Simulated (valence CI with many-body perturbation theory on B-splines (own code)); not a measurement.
Level structure of Lv⁶⁵⁺

Calculated by valence CI with perturbative core correlation (CI+MBPT): five valence electrons over a frozen Dirac-Fock core [Kr] 4d10, a basis of 7 s, 7 p, 7 d, 7 f, 4 g, 2 h functions for each j, with the one-electron correlation potential Σ1, the two-electron term Σ2, the three-electron term Σ3, Breit, model QED; selected CI, second order for the rest, scaled by the run's own slope (own B-spline code, finite nucleus).

No measured spectrum was set against this ion. As an estimate, large intervals hold to a few tenths of a per cent, small ones and those within an open d or f shell to about a per cent. Among the levels kept, up to 970 cm⁻¹ of a level comes from second order outside the variational space, and about a tenth of that is noise between levels of different J, which matters for small intervals. Only levels of the ground parity were solved; by the run's estimate the other parity begins above the list, which can be wrong where configurations are misplaced. The start configuration was taken from a lighter ion of the sequence.

Levels 91 to 135 of 191, with energies above the lowest level, (4f5/2^5) J=5/2. "Leading %" is the weight of the configuration and term that name the level; weights of strongly mixed levels are sums over their largest components and can fall short. In the jj column 3d3/2^4 stands for four electrons in 3d with j = 3/2.

| No. | Configuration | Term | J | E (cm⁻¹) | Leading % | Leading jj | Second component |
| --- | --- | --- | --- | --- | --- | --- | --- |
| 91 | 4f5 | 2D° | 5/2 | 1301000 | 20 | 4f5/2^2 4f7/2^3 (93 %) | 20 % 4f5 4G° |
| 92 | 4f5 | 2O° | 23/2 | 1312300 | 100 | 4f5/2^2 4f7/2^3 (100 %) |  |
| 93 | 4f5 | 4H° | 7/2 | 1313600 | 29 | 4f5/2^2 4f7/2^3 (96 %) | 24 % 4f5 4F° |
| 94 | 4f5 | 2H° | 11/2 | 1318300 | 38 | 4f5/2^2 4f7/2^3 (98 %) | 26 % 4f5 4I° |
| 95 | 4f5 | 6P° | 3/2 | 1319900 | 32 | 4f5/2^2 4f7/2^3 (98 %) | 24 % 4f5 2D° |
| 96 | 4f5 | 4F° | 5/2 | 1322100 | 23 | 4f5/2^2 4f7/2^3 (98 %) | 22 % 4f5 4G° |
| 97 | 4f5 | 2L° | 15/2 | 1322200 | 40 | 4f5/2^2 4f7/2^3 (99 %) | 38 % 4f5 4I° |
| 98 | 4f5 | 4F° | 9/2 | 1329900 | 32 | 4f5/2^2 4f7/2^3 (97 %) | 26 % 4f5 2H° |
| 99 | 4f5 | 4I° | 13/2 | 1338100 | 51 | 4f5/2^2 4f7/2^3 (98 %) | 23 % 4f5 2I° |
| 100 | 4f5 | 2F° | 7/2 | 1343400 | 37 | 4f5/2^2 4f7/2^3 (98 %) | 21 % 4f5 4G° |
| 101 | 4f5 | 4F° | 5/2 | 1349500 | 21 | 4f5/2^2 4f7/2^3 (96 %) | 19 % 4f5 4G° |
| 102 | 4f5 | 2L° | 17/2 | 1352500 | 83 | 4f5/2^2 4f7/2^3 (98 %) | 7 % 4f5 4L° |
| 103 | 4f5 | 4I° | 9/2 | 1353700 | 32 | 4f5/2^2 4f7/2^3 (95 %) | 15 % 4f5 2H° |
| 104 | 4f5 | 2G° | 7/2 | 1354900 | 44 | 4f5/2^2 4f7/2^3 (97 %) | 22 % 4f5 4F° |
| 105 | 4f5 | 2H° | 11/2 | 1357000 | 29 | 4f5/2^2 4f7/2^3 (97 %) | 20 % 4f5 2I° |
| 106 | 4f5 | 4F° | 3/2 | 1358200 | 32 | 4f5/2^2 4f7/2^3 (98 %) | 29 % 4f5 2P° |
| 107 | 4f5 | 4H° | 13/2 | 1359400 | 45 | 4f5/2^2 4f7/2^3 (98 %) | 24 % 4f5 4K° |
| 108 | 4f5 | 2I° | 11/2 | 1361900 | 46 | 4f5/2^2 4f7/2^3 (99 %) | 19 % 4f5 2H° |
| 109 | 4f5 | 2K° | 15/2 | 1374100 | 49 | 4f5/2^2 4f7/2^3 (98 %) | 31 % 4f5 4K° |
| 110 | 4f5 | 4G° | 9/2 | 1381000 | 31 | 4f5/2^2 4f7/2^3 (95 %) | 19 % 4f5 2H° |
| 111 | 4f5 | 4G° | 7/2 | 1389900 | 32 | 4f5/2^2 4f7/2^3 (97 %) | 29 % 4f5 4D° |
| 112 | 4f5 | 2F° | 5/2 | 1398000 | 52 | 4f5/2^2 4f7/2^3 (96 %) | 27 % 4f5 2D° |
| 113 | 4f5 | 2I° | 13/2 | 1400400 | 28 | 4f5/2^2 4f7/2^3 (98 %) | 24 % 4f5 2K° |
| 114 | 4f5 | 2M° | 17/2 | 1405800 | 50 | 4f5/2^2 4f7/2^3 (99 %) | 45 % 4f5 4K° |
| 115 | 4f5 | 2I° | 11/2 | 1405900 | 40 | 4f5/2^2 4f7/2^3 (96 %) | 24 % 4f5 4H° |
| 116 | 4f5 | 4H° | 7/2 | 1406800 | 26 | 4f5/2^2 4f7/2^3 (96 %) | 18 % 4f5 6P° |
| 117 | 4f5 | 2H° | 9/2 | 1408400 | 53 | 4f5/2^2 4f7/2^3 (96 %) | 17 % 4f5 4G° |
| 118 | 4f5 | 2K° | 13/2 | 1417100 | 38 | 4f5/2^2 4f7/2^3 (98 %) | 35 % 4f5 2I° |
| 119 | 4f5 | 2M° | 19/2 | 1424000 | 93 | 4f5/2^2 4f7/2^3 (99 %) | 5 % 4f5 2N° |
| 120 | 4f5 | 2P° | 1/2 | 1425200 | 57 | 4f5/2^2 4f7/2^3 (99 %) | 28 % 4f5 4P° |
| 121 | 4f5 | 2F° | 5/2 | 1428800 | 44 | 4f5/2^2 4f7/2^3 (91 %) | 13 % 4f5 4G° |
| 122 | 4f5 | 2K° | 15/2 | 1432900 | 72 | 4f5/2^2 4f7/2^3 (97 %) | 22 % 4f5 4K° |
| 123 | 4f5 | 4H° | 11/2 | 1447300 | 36 | 4f5/2^2 4f7/2^3 (98 %) | 33 % 4f5 2H° |
| 124 | 4f5 | 4F° | 3/2 | 1449800 | 50 | 4f5/2^2 4f7/2^3 (99 %) | 30 % 4f5 4D° |
| 125 | 4f5 | 4F° | 9/2 | 1450300 | 34 | 4f5/2^2 4f7/2^3 (98 %) | 30 % 4f5 4H° |
| 126 | 4f5 | 2H° | 9/2 | 1457700 | 35 | 4f5/2^2 4f7/2^3 (94 %) | 25 % 4f5 2G° |
| 127 | 4f5 | 2P° | 1/2 | 1467300 | 46 | 4f5/2^2 4f7/2^3 (94 %) | 37 % 4f5 4D° |
| 128 | 4f5 | 2D° | 3/2 | 1470900 | 56 | 4f5/2^2 4f7/2^3 (93 %) | 18 % 4f5 4D° |
| 129 | 4f5 | 2G° | 7/2 | 1477300 | 42 | 4f5/2^2 4f7/2^3 (95 %) | 39 % 4f5 2F° |
| 130 | 4f5 | 4I° | 11/2 | 1482800 | 51 | 4f5/2^2 4f7/2^3 (98 %) | 24 % 4f5 2H° |
| 131 | 4f5 | 4D° | 5/2 | 1487600 | 32 | 4f5/2^2 4f7/2^3 (94 %) | 22 % 4f5 4F° |
| 132 | 4f5 | 2I° | 13/2 | 1489300 | 46 | 4f5/2^2 4f7/2^3 (99 %) | 43 % 4f5 2K° |
| 133 | 4f5 | 4I° | 15/2 | 1490900 | 48 | 4f5/2^2 4f7/2^3 (98 %) | 46 % 4f5 2L° |
| 134 | 4f5 | 2G° | 7/2 | 1504600 | 41 | 4f5/2^2 4f7/2^3 (98 %) | 20 % 4f5 4F° |
| 135 | 4f5 | 2H° | 9/2 | 1509900 | 41 | 4f5/2^2 4f7/2^3 (98 %) | 22 % 4f5 4F° |

Where two levels of one J and parity lie close, their mixing, g and order are uncertain.

The calculation behind this took 4.2 min of wall time on one thread of Intel Xeon at 2.3 GHz. The host was shared, so the time is rough.
